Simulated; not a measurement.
A nudged elastic band was laid between two geometries of C2H8BOPSi (14 atoms, charge 0, multiplicity 1).

All numbers below come from an electronic-structure code, RKS B3LYP-D4/STO-3G.

```json
{
 "movable images": "9",
 "climbing image": "yes",
 "spring": "5.0 eV/Å²",
 "optimiser": "quadratic models (default)",
 "start path": "IDPP",
 "force threshold": "0.05 eV/Å",
 "iteration limit": "44",
 "end points": "relaxed"
}
```

Image 0:

```xyz
14
Properties=species:S:1:pos:R:3
P -0.784 -2.588 -0.224
B -0.241 -0.826 -0.095
C 1.186 -0.301 -0.573
O 1.171 1.125 -1.013
C 0.327 1.888 -0.053
Si -1.195 0.823 0.363
H -1.474 -2.711 0.993
H 0.389 -3.234 0.200
H 1.639 -0.866 -1.415
H 1.894 -0.426 0.290
H 0.910 2.129 0.865
H 0.102 2.849 -0.553
H -2.316 1.144 -0.494
H -1.622 0.963 1.739
```

Image 10:

```xyz
14
Properties=species:S:1:pos:R:3
P -0.447 -2.595 0.608
B -0.146 -0.834 0.129
C 1.239 -0.299 -0.455
O 1.144 1.078 -1.022
C 0.306 1.894 -0.103
Si -1.151 0.813 0.474
H -1.793 -2.710 0.227
H 0.084 -3.244 -0.519
H 1.680 -0.919 -1.262
H 1.986 -0.318 0.383
H 0.912 2.241 0.765
H 0.023 2.795 -0.679
H -2.315 1.004 -0.365
H -1.535 1.065 1.847
```

Problem. Which bonds break or form, and what moves?

Solution. No bond is made or broken. The height of P1 over the plane of its neighbours goes from -0.74 to 0.74 Å.

Problem. Give the energies along the band, and the barrier.

Solution. The run converged. The highest image is number 5 of 0 to 10, 0.54 eV above the first end and 0.53 eV above the last; the last end lies 0.01 eV above the first. A vibrational analysis at the climbing image gives one clearly imaginary mode, 521i cm⁻¹: a first-order saddle point. Limits of this set-up: minimal basis.

```csv
image,path coordinate (Å),energy (eV),height of P1 over the plane of its neighbours (Å)
0,0.00,0.00,-0.74
1,0.24,0.00,-0.73
2,0.49,0.03,-0.68
3,0.73,0.16,-0.52
4,0.98,0.41,-0.27
5,1.22,0.54,0.00
6,1.44,0.43,0.25
7,1.66,0.21,0.48
8,1.88,0.05,0.65
9,2.10,0.01,0.73
10,2.31,0.01,0.74
```

Problem. What is the geometry of the highest image?

Solution. 
```xyz
14
Properties=species:S:1:pos:R:3
P -0.574 -2.462 0.217
B -0.163 -0.789 0.038
C 1.251 -0.258 -0.506
O 1.139 1.123 -1.063
C 0.302 1.922 -0.128
Si -1.166 0.836 0.417
H -1.780 -2.951 0.694
H 0.233 -3.546 -0.096
H 1.696 -0.861 -1.323
H 1.999 -0.267 0.327
H 0.904 2.244 0.752
H 0.027 2.838 -0.683
H -2.329 1.070 -0.411
H -1.551 1.071 1.793
```

Problem. What are the harmonic wavenumbers there?

Solution. 521i, 87, 183, 223, 312, 370, 497, 512, 580, 603, 664, 728, 776, 879, 928, 950, 982, 1101, 1120, 1163, 1207, 1245, 1279, 1336, 1379, 1445, 1644, 1663, 2633, 2672, 2852, 2918, 3182, 3230, 3345, 3378 cm⁻¹.

The run took 110 s on 1 thread of Intel(R) Xeon(R) 6975P-C (Granite Rapids), on a shared host, peak memory 0.15 GiB.
